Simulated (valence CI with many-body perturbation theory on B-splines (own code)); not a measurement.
## Rn LIV: key properties

Calculated by configuration interaction combined with many-body perturbation theory (CI+MBPT): five valence electrons over a frozen Dirac-Fock core [Ar] 3d10, a basis of 9 s, 9 p, 8 d, 6 f, 3 g, 1 h functions for each j, with the one-electron correlation potential Σ1, the two-electron term Σ2, the three-electron term Σ3, Breit, model QED; selected CI, second order for the rest (own B-spline code, finite nucleus).

No measured spectrum was set against this ion. As an estimate, large intervals hold to a few tenths of a per cent, small ones and those within an open d or f shell to about a per cent. Among the levels kept, up to 350 cm⁻¹ of a level comes from second order outside the variational space, and about a tenth of that is noise between levels of different J, which matters for small intervals.

Levels are named by their leading jj configuration (3d3/2^4 stands for four electrons in 3d with j = 3/2), which in mixed levels can hold well under half, so a name can repeat and another be missing.

Rates and lifetimes use the calculated energies. Strong lines usually hold to 10 to 20 %, long lifetimes can be off by a factor of two.

(1) What is the ground level?

(2) Where does the other parity begin?

(3) Among levels below 635.65 eV, which E1 lines absorb most strongly from the ground level?

(4) What are the static dipole polarisabilities of the lowest levels?

(5) How well does LS coupling describe the low levels?

(6) Name the longest-lived excited levels whose lifetime is computed, and their main decay.

(7) What is the ionisation energy?

## Answers

(1) (4s^2 4p1/2^2 4p3/2) J=3/2, composition 48 % 4s2 4p3 2P° + 27 % 4s2 4p3 2D° + 24 % 4s2 4p3 4S°, g = 1.345.

(2) At (4s^2 4p1/2^2 4d3/2) J=3/2, 197.64 eV.

(3) to (4s^2 4p1/2 4p3/2 4d3/2) J=5/2 at 2.896 nm, f = 0.777; to (4s^2 4p1/2 4p3/2 4d3/2) J=3/2 at 2.881 nm, f = 0.690; to (4s 4p1/2^2 4p3/2^2) J=3/2 at 3.459 nm, f = 0.294.

(4) (4s^2 4p1/2^2 4p3/2) J=3/2 0.0150 (tensor 0.00088) bohr³, of which the core gives 0.000976.

(5) Among the lowest 20 levels the leading LS term, summed over configurations, holds 55 % on average. For single configurations the figures are 54 % in LS and 97 % in jj coupling. Terms mix most in the J = 5/2 level at 251.01 eV, where the leading one holds 34 %.

(6) (4s^2 4p1/2 4p3/2 4d5/2) J=9/2 at 455.17 eV lives 304 ns, mostly by E2 to (4s^2 4p1/2^2 4d5/2) J=5/2; (4s^2 4p1/2 4p3/2^2) J=5/2 at 213.18 eV lives 48.8 ns, mostly by M1 to (4s^2 4p1/2^2 4p3/2) J=3/2; (4s^2 4p1/2 4p3/2^2) J=1/2 at 221.75 eV lives 18.9 ns, mostly by M1 to (4s^2 4p1/2^2 4p3/2) J=3/2.

(7) 3151.1 eV; NIST lists 3149 ± 5 eV (theoretical).

Run time: the run behind this took 3.8 min of wall time on one thread of Arm Neoverse V1. The host was shared with other jobs, which can slow a run.
